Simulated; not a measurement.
Molecular dynamics of C$_{3}$H$_{10}$OSi

input.yaml

```yaml
crystal:
  periodic: [false, false, false]
  atoms:
    - { symbol: Si, position_ang: [-0.037303, -0.037163, 0.009453] }
    - { symbol: O, position_ang: [0.020034, -0.211395, 1.647956] }
    - { symbol: C, position_ang: [-1.062233, -0.344448, 2.521203] }
    - { symbol: H, position_ang: [-1.65608, -1.224955, 2.290302] }
    - { symbol: H, position_ang: [-0.676937, -0.447251, 3.527225] }
    - { symbol: H, position_ang: [-1.709778, 0.527802, 2.489656] }
    - { symbol: H, position_ang: [1.370239, 0.066647, -0.416038] }
    - { symbol: C, position_ang: [-0.964299, 1.530877, -0.475842] }
    - { symbol: H, position_ang: [-2.014268, 1.490669, -0.195624] }
    - { symbol: H, position_ang: [-0.530222, 2.408142, -0.004022] }
    - { symbol: H, position_ang: [-0.923079, 1.682408, -1.552134] }
    - { symbol: C, position_ang: [-0.838205, -1.536188, -0.805963] }
    - { symbol: H, position_ang: [-1.885369, -1.641984, -0.532432] }
    - { symbol: H, position_ang: [-0.794603, -1.451999, -1.88949] }
    - { symbol: H, position_ang: [-0.329998, -2.455263, -0.52735] }
basis:
  gaussian: { orbitals: "6-31G*" }
hamiltonian:
  xc: hf
md:
  timestep: 0.5
  n_steps: 300
  ensemble: nvt_nose_hoover
  temperature: 400.0
  initial_velocities: maxwell_boltzmann
  seed: 634980
  nose_hoover: { tau: 300.0, chain_length: 3 }
```

Command:

```bash
$ dft run input.yaml --threads 1 --pin off --max-ram 2048MiB --backend cpu --events-out ev --progress --plain --runs-dir out
```

It starts from a relaxed structure.

Output, in part (step lines, the closing report, with atoms numbered from 0):

```
md step     0: t =     0.00 fs  T =   400.0 K  F+E_penalty+E_count = -13149.98539958 eV  E_kin = 0.672152 eV  conserved = -13149.31324759 eV  (31 SCF iters)
md step     1: t =     0.50 fs  T =   387.1 K  F+E_penalty+E_count = -13149.96313940 eV  E_kin = 0.650474 eV  conserved = -13149.31266539 eV  (32 SCF iters)
md step     2: t =     1.00 fs  T =   352.7 K  F+E_penalty+E_count = -13149.90416453 eV  E_kin = 0.592599 eV  conserved = -13149.31156594 eV  (32 SCF iters)
md step     3: t =     1.50 fs  T =   306.4 K  F+E_penalty+E_count = -13149.82516682 eV  E_kin = 0.514846 eV  conserved = -13149.31032193 eV  (32 SCF iters)
md step     4: t =     2.00 fs  T =   259.6 K  F+E_penalty+E_count = -13149.74547456 eV  E_kin = 0.436228 eV  conserved = -13149.30924852 eV  (32 SCF iters)
md step     5: t =     2.50 fs  T =   222.2 K  F+E_penalty+E_count = -13149.68197938 eV  E_kin = 0.373421 eV  conserved = -13149.30856133 eV  (33 SCF iters)
md step     6: t =     3.00 fs  T =   200.7 K  F+E_penalty+E_count = -13149.64556799 eV  E_kin = 0.337197 eV  conserved = -13149.30837619 eV  (25 SCF iters)
md step     7: t =     3.50 fs  T =   196.7 K  F+E_penalty+E_count = -13149.63918901 eV  E_kin = 0.330484 eV  conserved = -13149.30871364 eV  (25 SCF iters)
[... lines left out ...]
md step   297: t =   148.50 fs  T =   202.1 K  F+E_penalty+E_count = -13149.60773833 eV  E_kin = 0.339672 eV  conserved = -13149.30977996 eV  (32 SCF iters)
md step   298: t =   149.00 fs  T =   187.5 K  F+E_penalty+E_count = -13149.58247192 eV  E_kin = 0.315154 eV  conserved = -13149.30930856 eV  (32 SCF iters)
md step   299: t =   149.50 fs  T =   180.7 K  F+E_penalty+E_count = -13149.57057431 eV  E_kin = 0.303671 eV  conserved = -13149.30915724 eV  (32 SCF iters)
md step   300: t =   150.00 fs  T =   183.1 K  F+E_penalty+E_count = -13149.57453463 eV  E_kin = 0.307732 eV  conserved = -13149.30931673 eV  (32 SCF iters)
Total energy: -13149.57453463 eV, -483.2379510458 hartree
Atom 0 at    -0.078791    -0.018064     0.041206 Å, force     2.529686     1.300423    -0.101067 eV/Å
Atom 1 at    -0.184871     0.162931     1.685417 Å, force    -0.546135    -1.317130    -0.000220 eV/Å
Atom 2 at    -0.923258    -0.729071     2.491381 Å, force     0.412203    -0.180840     1.211238 eV/Å
Atom 3 at    -1.966687    -0.780968     2.195571 Å, force     0.026693     0.046379    -0.053552 eV/Å
Atom 4 at    -0.529602    -1.774659     2.533490 Å, force    -0.104282     1.077729    -0.392429 eV/Å
Atom 5 at    -0.880725    -0.344505     3.523748 Å, force    -0.103826    -0.227603    -0.657432 eV/Å
Atom 6 at     1.418999    -0.028789    -0.308725 Å, force    -0.942550    -0.109349     0.248870 eV/Å
Atom 7 at    -0.809007     1.540451    -0.693820 Å, force    -0.856791     1.239000    -0.543878 eV/Å
Atom 8 at    -1.833113     1.685901    -0.272781 Å, force     0.787719    -0.064916    -0.406555 eV/Å
Atom 9 at    -0.254959     2.516185    -0.499795 Å, force    -0.589149    -1.676955    -0.251277 eV/Å
Atom 10 at    -0.936752     1.412157    -1.794739 Å, force     0.169659     0.324663     0.862899 eV/Å
Atom 11 at    -0.853673    -1.544766    -0.657004 Å, force    -0.143732    -1.816349    -0.332635 eV/Å
Atom 12 at    -1.931066    -1.472410    -0.457427 Å, force     0.296593    -0.586934    -0.109026 eV/Å
Atom 13 at    -0.727622    -1.633073    -1.753665 Å, force    -0.088417     0.472105     0.655940 eV/Å
Atom 14 at    -0.422446    -2.527898    -0.277132 Å, force    -0.847672     1.519778    -0.130878 eV/Å
Dipole moment:    -0.343191    -0.297469    -0.059688 e Å
```

The steps, from the saved trajectory:

```json
{"time (fs)": "0", "T (K)": "400", "potential energy less start (eV)": "0.000", "conserved less start (meV/atom)": "0.00"}
{"time (fs)": "5", "T (K)": "240", "potential energy less start (eV)": "0.270", "conserved less start (meV/atom)": "0.11"}
{"time (fs)": "10", "T (K)": "247", "potential energy less start (eV)": "0.258", "conserved less start (meV/atom)": "0.05"}
{"time (fs)": "15", "T (K)": "225", "potential energy less start (eV)": "0.296", "conserved less start (meV/atom)": "0.15"}
{"time (fs)": "20", "T (K)": "276", "potential energy less start (eV)": "0.211", "conserved less start (meV/atom)": "0.07"}
{"time (fs)": "25", "T (K)": "167", "potential energy less start (eV)": "0.395", "conserved less start (meV/atom)": "0.22"}
{"time (fs)": "30", "T (K)": "196", "potential energy less start (eV)": "0.347", "conserved less start (meV/atom)": "0.16"}
{"time (fs)": "35", "T (K)": "194", "potential energy less start (eV)": "0.351", "conserved less start (meV/atom)": "0.23"}
{"time (fs)": "40", "T (K)": "191", "potential energy less start (eV)": "0.357", "conserved less start (meV/atom)": "0.23"}
{"time (fs)": "45", "T (K)": "130", "potential energy less start (eV)": "0.462", "conserved less start (meV/atom)": "0.30"}
{"time (fs)": "50", "T (K)": "225", "potential energy less start (eV)": "0.302", "conserved less start (meV/atom)": "0.27"}
{"time (fs)": "55", "T (K)": "177", "potential energy less start (eV)": "0.385", "conserved less start (meV/atom)": "0.28"}
{"time (fs)": "60", "T (K)": "144", "potential energy less start (eV)": "0.441", "conserved less start (meV/atom)": "0.31"}
{"time (fs)": "65", "T (K)": "128", "potential energy less start (eV)": "0.469", "conserved less start (meV/atom)": "0.29"}
{"time (fs)": "70", "T (K)": "193", "potential energy less start (eV)": "0.360", "conserved less start (meV/atom)": "0.26"}
{"time (fs)": "75", "T (K)": "171", "potential energy less start (eV)": "0.399", "conserved less start (meV/atom)": "0.25"}
{"time (fs)": "80", "T (K)": "171", "potential energy less start (eV)": "0.400", "conserved less start (meV/atom)": "0.25"}
{"time (fs)": "85", "T (K)": "191", "potential energy less start (eV)": "0.367", "conserved less start (meV/atom)": "0.20"}
{"time (fs)": "90", "T (K)": "221", "potential energy less start (eV)": "0.318", "conserved less start (meV/atom)": "0.18"}
{"time (fs)": "95", "T (K)": "174", "potential energy less start (eV)": "0.399", "conserved less start (meV/atom)": "0.21"}
{"time (fs)": "100", "T (K)": "239", "potential energy less start (eV)": "0.291", "conserved less start (meV/atom)": "0.16"}
{"time (fs)": "105", "T (K)": "232", "potential energy less start (eV)": "0.306", "conserved less start (meV/atom)": "0.16"}
{"time (fs)": "110", "T (K)": "181", "potential energy less start (eV)": "0.393", "conserved less start (meV/atom)": "0.16"}
{"time (fs)": "115", "T (K)": "188", "potential energy less start (eV)": "0.383", "conserved less start (meV/atom)": "0.17"}
{"time (fs)": "120", "T (K)": "214", "potential energy less start (eV)": "0.340", "conserved less start (meV/atom)": "0.15"}
{"time (fs)": "125", "T (K)": "241", "potential energy less start (eV)": "0.298", "conserved less start (meV/atom)": "0.16"}
{"time (fs)": "130", "T (K)": "190", "potential energy less start (eV)": "0.387", "conserved less start (meV/atom)": "0.20"}
{"time (fs)": "135", "T (K)": "196", "potential energy less start (eV)": "0.380", "conserved less start (meV/atom)": "0.22"}
{"time (fs)": "140", "T (K)": "227", "potential energy less start (eV)": "0.330", "conserved less start (meV/atom)": "0.20"}
{"time (fs)": "145", "T (K)": "189", "potential energy less start (eV)": "0.398", "conserved less start (meV/atom)": "0.26"}
{"time (fs)": "150", "T (K)": "183", "potential energy less start (eV)": "0.411", "conserved less start (meV/atom)": "0.26"}
```

The run went to its last step. The conserved energy stayed within 0.36 meV per atom of its start (net change 0.26 meV per atom), so the integration is sound. The mean temperature of the second half is 50 % below the set value. A run of 0.15 ps of so small a system gives no equilibrium averages.

The same pairs are bonded in the first frame and the last. Pairs count as bonded within 1.25 times the sum of covalent radii (0.12 Å more for H–H).

Last frame:

```xyz
15
Properties=species:S:1:pos:R:3
Si -0.079 -0.018 0.041
O -0.185 0.163 1.685
C -0.923 -0.729 2.491
H -1.967 -0.781 2.196
H -0.530 -1.775 2.534
H -0.881 -0.344 3.524
H 1.419 -0.029 -0.309
C -0.809 1.540 -0.694
H -1.833 1.686 -0.273
H -0.255 2.516 -0.500
H -0.937 1.412 -1.795
C -0.854 -1.545 -0.657
H -1.931 -1.472 -0.457
H -0.728 -1.633 -1.754
H -0.422 -2.528 -0.277
```

The run took 8.5 min on 1 thread of Intel(R) Xeon(R) 6975P-C (Granite Rapids), on a shared host, peak memory 0.21 GiB.
